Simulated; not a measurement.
A set of 12 reactions (silylene extrusion), with CCSD(T)/CBS values in kJ/mol:

```csv
reaction,ΔE
`C[SiH2][AlH][OH]` → `[CH3][AlH][OH]` + `[SiH2]`,230.9
`BO[SiH]([SiH3])Cl` → `BO[SiH3]` + `[SiH]Cl`,203.1
`F[SiH2]Cl` → HCl + `F[SiH]`,311.7
`N[SiH2]BF` → `NBF` + `[SiH2]`,111.0
`O[SiH2]PO` → `OPO` + `[SiH2]`,293.0
`C[SiH2]N(C)C` → `CNC` + `C[SiH]`,282.7
`N[SiH](F)[Si](N)(Cl)Cl` → `Cl[Si]Cl` + `N[SiH](N)F`,132.4
`[SiH3]CSCS` → `CSCS` + `[SiH2]`,223.4
`CO[SiH](C)N` → `CO[Si]C` + NH₃,248.1
`[NH2][AlH][SiH2][SiH2]Cl` → `[NH2][AlH][SiH3]` + `[SiH]Cl`,211.0
`C[Si](C)(N)O` → `CC` + `N[Si]O`,189.2
`N[SiH](F)[Si](N)(Cl)Cl` → `N[Si](N)(Cl)Cl` + `F[SiH]`,191.8
```

Program: an electronic-structure code. Geometries: PBE0-D4/def2-TZVP. ΔE: electronic, gas phase. CBS: MP2 limit from def2 TZ/QZ plus the TZ coupled-cluster correction, frozen cores. Small cases extrapolate CCSD(T) itself. DFT in def2-TZVPP. B3LYP here is the variant with VWN-RPA as its local correlation; programs differ in this. One conformer a species, not always the lowest.

(1) Give the mean, mean absolute and largest difference (level minus CCSD(T)/CBS, kJ/mol) for: r2SCAN-D4, PBE0-D4, ωB97M-V, B2PLYP, PBE, r2SCAN, PBE0, B3LYP, HF/def2-TZVPP, MP2/def2-TZVPP, SCS-MP2/def2-TZVPP, CCSD/def2-TZVPP, HF/def2-QZVPP, SCS-MP2/def2-QZVPP. (Estimate.)

The largest T1 diagnostic in the set is 0.015, for `F[SiH]` (customary mark 0.02).

CCSD(T)/CBS is a level of theory with its own doubt, and the functionals carry their triple-zeta basis error, so these figures describe this set and don't rank the functionals.

## Answers

(1) Computed: 
```tsv
level	mean	mean absolute	largest
r2SCAN-D4	17.0	17.0	22.9
PBE0-D4	11.5	11.5	20.6
ωB97M-V	-8.8	8.8	-11.8
B2PLYP	-10.0	10.0	-15.4
PBE	-9.1	10.7	-23.5
r2SCAN	14.2	14.2	20.8
PBE0	2.6	5.3	14.2
B3LYP	-22.5	22.5	-31.1
HF/def2-TZVPP	-18.7	19.5	-27.7
MP2/def2-TZVPP	9.1	9.1	16.8
SCS-MP2/def2-TZVPP	-2.4	3.9	-6.2
CCSD/def2-TZVPP	-10.4	10.4	-14.0
HF/def2-QZVPP	-18.6	19.4	-28.2
SCS-MP2/def2-QZVPP	1.9	3.0	7.7
```

Wall times of runs on species here (2 to 16 atoms): PBE0-D4/def2-TZVPP single point (30 runs), 0.2 to 14 s each on 2 to 4 threads, plus one NVIDIA H100 GPU for 4 of the runs; PBE0-D4/def2-TZVP vibrational analysis (25 runs), 0.9 s to 4.5 min each on 2 to 4 threads, plus one NVIDIA H100 GPU for one of the runs. They ran on various AMD EPYC, Arm Neoverse and Intel Xeon processors (where recorded). Some hosts and some GPUs were shared with other jobs. The program was a development build.
